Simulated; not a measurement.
Results of a calculation; reference values are marked as such.
Bh2+, configuration [Rn] 5f14 6d4 7s1.

Level of theory: scalar-relativistic Kohn-Sham, BLYP, spin-polarised, spherical densities, finite nucleus; open shells are filled with parallel spins first (spin-orbit coupling, left out, can overturn this in heavy ions); Fermi nuclear charge, rms radius 5.97 fm (estimated from 0.836 A^(1/3) + 0.57 fm) (a radial shooting solver on a logarithmic mesh with Libxc functionals).

Energy parts (hartree):
part                        energy
total                  -41480.4558
kinetic                 52905.2724
electron-nucleus      -108689.8114
Hartree                 14930.2930
exchange-correlation     -626.2098

Orbitals (lengths in bohr, moments of r in powers of bohr; <r^-3> diverges for s and p1/2):
orbital  occ.  eigenvalue (hartree)  <r^-3>
1s up       1             -6243.517       -
1s down     1             -6243.517       -
2s up       1             -1243.526       -
2s down     1             -1243.521       -
2p up       3             -964.0101   93260
2p down     3             -964.0063   93260
3s up       1             -329.2297       -
3s down     1             -329.2281       -
3p up       3             -254.0912   24060
3p down     3             -254.0896   24060
3d up       5             -203.8590    2257
3d down     5             -203.8562    2257
4s up       1             -91.82444       -
4s down     1             -91.82089       -
4p up       3             -67.45681    6833
4p down     3             -67.45353    6833
4d up       5             -48.31990   600.5
4d down     5             -48.31602   600.5
4f up       7             -29.87050   140.4
4f down     7             -29.86682   140.4
5s up       1             -23.01893       -
5s down     1             -23.01057       -
5p up       3             -15.02653    1875
5p down     3             -15.01908    1874
5d up       5              -8.23047   142.2
5d down     5              -8.22279   142.2
6s up       1              -4.27333       -
6s down     1              -4.23743       -
6p up       3              -2.30589   320.9
6p down     3              -2.23858   330.3
5f up       7              -2.01044   21.46
5f down     7              -1.99200   21.67
7s up       1              -0.86742       -
6d up       4              -0.82394   12.61
7s down     0              -0.78589       -
6d down     0              -0.73190   12.69

The highest occupied level is 6d up at -22.420 eV. The electron density at the nucleus is 2.568e+07 e/bohr^3 (large components only). For comparison, the ionisation energy in NIST's Atomic Spectra Database is 26.7 eV (semi-empirical). In exact Kohn-Sham theory the highest level is minus the ionisation energy, but local and semilocal functionals leave it too shallow, through self-interaction and a potential that decays too fast; potentials with the right tail come closer. Summed over all electrons, <r^2> = 61.15 bohr^2, which gives a Langevin (diamagnetic) susceptibility term of -48.4 x 10^-6 cm^3/mol. Spin moment in Bohr magnetons: 5.

Time and hardware: the calculation behind this took 0.29 s of wall time on one thread (processor not recorded).
